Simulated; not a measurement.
Molecular dynamics of CH₄BNSSi

input.yaml

```yaml
crystal:
  periodic: [false, false, false]
  atoms:
    - { symbol: B, position_ang: [-1.265284, 0.652973, 0.560308] }
    - { symbol: Si, position_ang: [0.215973, -0.607454, 0.789832] }
    - { symbol: S, position_ang: [0.927804, -1.471211, -1.056686] }
    - { symbol: C, position_ang: [1.170414, 0.008253, -1.877796] }
    - { symbol: "N", position_ang: [1.351049, 1.022101, -2.48597] }
    - { symbol: H, position_ang: [-1.759093, 0.861207, -0.483201] }
    - { symbol: H, position_ang: [-1.692935, 1.218987, 1.495445] }
    - { symbol: H, position_ang: [-0.196133, -1.748252, 1.579068] }
    - { symbol: H, position_ang: [1.336705, 0.017197, 1.4619] }
magnetization:
  spin_polarized: true
basis:
  gaussian: { orbitals: STO-3G }
hamiltonian:
  xc: pbe0
  dispersion: d4
md:
  timestep: 1.0
  n_steps: 363
  ensemble: nvt_langevin
  temperature: 400.0
  initial_velocities: maxwell_boltzmann
  seed: 715636
  friction: 0.005
  temperature_schedule:
    - { n_steps: 90, end_temperature: 400.0 }
    - { n_steps: 272, end_temperature: 1200.0 }
```

Launched with:

```bash
$ dft run input.yaml --threads 1 --pin off --max-ram 2048MiB --backend cpu --events-out ev --progress --plain --runs-dir out
```

It starts from a relaxed structure.

Output, in part (step lines, the closing report, with atoms numbered from 0):

```
md step     0: t =     0.00 fs  T =   355.6 K (target 400.0 K)  F+E_penalty+E_count = -21718.01534847 eV  E_kin = 0.413632 eV  (25 SCF iters)
[... lines left out ...]
Total energy: -21717.60657123 eV, -798.1073207701 hartree
Atom 0 at    -1.379227     0.040797     1.864026 Å, force    -1.170749     0.773568    -0.768349 eV/Å
Atom 1 at     0.482279    -0.254161     1.316096 Å, force     0.506124    -0.190362     0.691769 eV/Å
Atom 2 at     0.964148    -1.213802    -0.559068 Å, force    -1.113879     1.304340    -1.172432 eV/Å
Atom 3 at     0.304623    -0.041169    -1.726114 Å, force     0.987959     0.797254    -0.609866 eV/Å
Atom 4 at     0.150889     0.792689    -2.603040 Å, force    -0.092710    -1.860684     1.895887 eV/Å
Atom 5 at    -2.167053     0.327111     0.954300 Å, force     0.790743    -0.511084     1.511177 eV/Å
Atom 6 at    -1.722306     0.151844     3.026830 Å, force     0.346142    -0.264811    -1.247318 eV/Å
Atom 7 at     1.212549    -1.186498     2.182884 Å, force    -0.244235     0.545836    -0.118015 eV/Å
Atom 8 at     1.067664     1.095407     1.419356 Å, force    -0.009395    -0.594058    -0.182854 eV/Å
Dipole moment:     0.023945    -0.272264     0.752125 e Å
```

The steps, from the saved trajectory:

```tsv
time (fs)	T (K)	potential energy less start (eV)
0	356	0.000
12	240	0.165
24	232	0.213
36	183	0.294
48	254	0.244
60	304	0.173
72	315	0.168
84	260	0.194
96	237	0.288
108	205	0.306
120	197	0.301
132	358	0.260
144	310	0.256
156	310	0.216
168	358	0.239
180	403	0.293
192	384	0.236
204	418	0.192
216	433	0.216
228	302	0.399
240	298	0.453
252	373	0.502
264	687	0.391
276	691	0.512
288	634	0.457
300	483	0.548
312	340	0.482
324	506	0.358
336	598	0.199
348	588	0.322
360	499	0.463
```

All steps were run. The schedule's set-point averaged 937 K over the second half and the system 459 K, so it lags behind the ramp. A run of 0.36 ps of so small a system gives no equilibrium averages. Limits of this set-up: minimal basis.

The same pairs are bonded in the first frame and the last. Pairs count as bonded within 1.25 times the sum of covalent radii (0.12 Å more for H–H).

Last frame:

```xyz
9
Properties=species:S:1:pos:R:3
B -1.379 0.041 1.864
Si 0.482 -0.254 1.316
S 0.964 -1.214 -0.559
C 0.305 -0.041 -1.726
N 0.151 0.793 -2.603
H -2.167 0.327 0.954
H -1.722 0.152 3.027
H 1.212 -1.187 2.183
H 1.068 1.095 1.419
```

Run time: 16 min on 1 thread of Arm Neoverse V2 (shared host), peak memory 0.13 GiB.
